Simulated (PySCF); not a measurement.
A species of formula C5H5NO2 has this rotational fingerprint, computed with PBE0/def2-SVPD in PySCF (dipole) on a GFN2-xTB geometry, gas phase:

```
Rotational constants : A = 3200, B = 1760, C = 1143 MHz
Dipole components    : |μa| = 1.49 D, |μb| = 1.70 D, |μc| = 0.00 D
Inertial defect      : -3.18 u·Å²
κ                    : -0.40
```

Problem. Which structure is it? (One computed conformer of each.)
A. `[N:1]#[C:2][CH2:3]/[CH:4]=[CH:5]\[C:6](=[O:7])[OH:8]` with C2–C3–C4–C5 123°, C4–C5–C6–O7 3°, C5–C6–O8–H 180°
B. `[CH2:1]=[C:2]([C:3]#[N:4])[C:5](=[O:6])[O:7][CH3:8]` with C1–C2–C5–O6 0°, C2–C5–O7–C8 180°
C. `[CH3:1][NH:2][C:3](=[O:4])[C:5]#[C:6][CH:7]=[O:8]` with C1–N2–C3–O4 0°
D. `[CH3:1][O:2][C:3](=[O:4])/[CH:5]=[CH:6]/[C:7]#[N:8]` with C1–O2–C3–O4 0°, O2–C3–C5–C6 180°
E. `[CH2:1]=[C:2]([CH2:3][C:4]#[N:5])[C:6](=[O:7])[OH:8]` with C1–C2–C3–C4 -32°, C1–C2–C6–O7 174°, C2–C6–O8–H 179°

Solution. B. It is C=C(C#N)C(=O)OC, an asymmetric top, point group Cs. The candidates at the same level (rigid rotor, commonest isotopes):

| SMILES | A (MHz) | B (MHz) | C (MHz) | μa (D) | μb (D) | μc (D) | Δ (u·Å²) | point group | rotor |
| --- | --- | --- | --- | --- | --- | --- | --- | --- | --- |
| CNC(=O)C#CC=O | 6869 | 794.1 | 726.3 | 2.30 | 2.49 | 1.69 | -14.15 | C1 | near-prolate asymmetric top |
| C=C(CC#N)C(=O)O | 4880 | 1235 | 1022 | 3.42 | 1.19 | 1.34 | -18.20 | C1 | asymmetric top |
| COC(=O)/C=C/C#N | 9063 | 854.2 | 784.4 | 4.01 | 0.78 | 0.00 | -3.17 | Cs | near-prolate asymmetric top |
| N#CC/C=C\C(=O)O | 5522 | 1009 | 936.4 | 3.50 | 1.78 | 1.85 | -52.67 | C1 | near-prolate asymmetric top |
| C=C(C#N)C(=O)OC | 3200 | 1760 | 1143 | 1.49 | 1.70 | 0.00 | -3.18 | Cs | asymmetric top |

`N#CC/C=C\C(=O)O` has A 73 % too high; `COC(=O)/C=C/C#N` has A 183 % too high; `C=C(CC#N)C(=O)O` has A 53 % too high; `CNC(=O)C#CC=O` has A 115 % too high. In the right answer the mirror of this Cs structure is the ab plane, so μc vanishes by symmetry. No structure here is proved a minimum.

Time and hardware: 5 timed runs behind this (TDDFT PBE0/def2-SVPD; inputs of 13 atoms) took 23 to 61 s of wall time each (median 34 s), on one thread of various AMD EPYC, Arm Neoverse and Intel Xeon processors. The hosts were shared with other jobs, which can slow a run.
